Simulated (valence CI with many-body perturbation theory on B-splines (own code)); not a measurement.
Results of a calculation; reference values are marked as such.
Mt XLV in three bases

Level of theory: valence CI with perturbative core correlation (CI+MBPT): five valence electrons over a frozen Dirac-Fock core [Kr] 4d10 4f14, a basis of 9 s, 9 p, 8 d, 6 f, 3 g, 1 h functions for each j, with the one-electron correlation potential Σ1 (screened to all orders), the two-electron term Σ2, the three-electron term Σ3, Breit, model QED; selected single and double excitations, second order for the rest, scaled by the run's own slope (own B-spline code, finite nucleus).

The last digits are not significant, and no measured levels were compared; by estimate large intervals hold to a few tenths of a per cent, small ones and those within an open d or f shell to about a per cent. The list stops below the first excitations out of the core. The start configuration was taken from a lighter ion of the sequence.

The reference run has the lowest level (5s^2 5p1/2^2 5p3/2) J=3/2 and an ionisation energy of 1776.48 eV. Its largest variational space holds 20000 state functions.

Levels are named by their leading jj configuration (3d3/2^4 stands for four electrons in 3d with j = 3/2), which in mixed levels can hold well under half, so a name can repeat and another be missing.

Changed runs:
A. basis 6 s, 6 p, 5 d, 3 f, 1 g
B. basis 5 s, 5 p, 4 d, 2 f

Excitation energies of the reference run in cm⁻¹, and shifts in cm⁻¹:

| Level | Reference | A | B |
| --- | --- | --- | --- |
| (5s^2 5p1/2^2 5d3/2) J=3/2 | 1288220 | +82 | +563 |
| (5s^2 5p1/2^2 5d5/2) J=5/2 | 1641320 | +117 | +789 |
| (5s^2 5p1/2 5p3/2^2) J=3/2 | 1749950 | -249 | -582 |
| (5s^2 5p1/2 5p3/2^2) J=5/2 | 1784000 | -122 | -110 |
| (5s^2 5p1/2 5p3/2^2) J=1/2 | 1831210 | -37 | +186 |
| (5s 5p1/2^2 5p3/2^2) J=5/2 | 2603840 | -263 | -433 |
| (5s 5p1/2^2 5p3/2^2) J=1/2 | 2705390 | -79 | +174 |
| (5s 5p1/2^2 5p3/2^2) J=3/2 | 2712500 | -97 | +53 |
| Ionisation energy (eV) | 1776.48 | -0.06 | -0.18 |

Time and hardware: 3 timed runs behind this took 66 to 99 s of wall time each, on one thread of Arm Neoverse V2. The hosts were shared, so the times are rough.
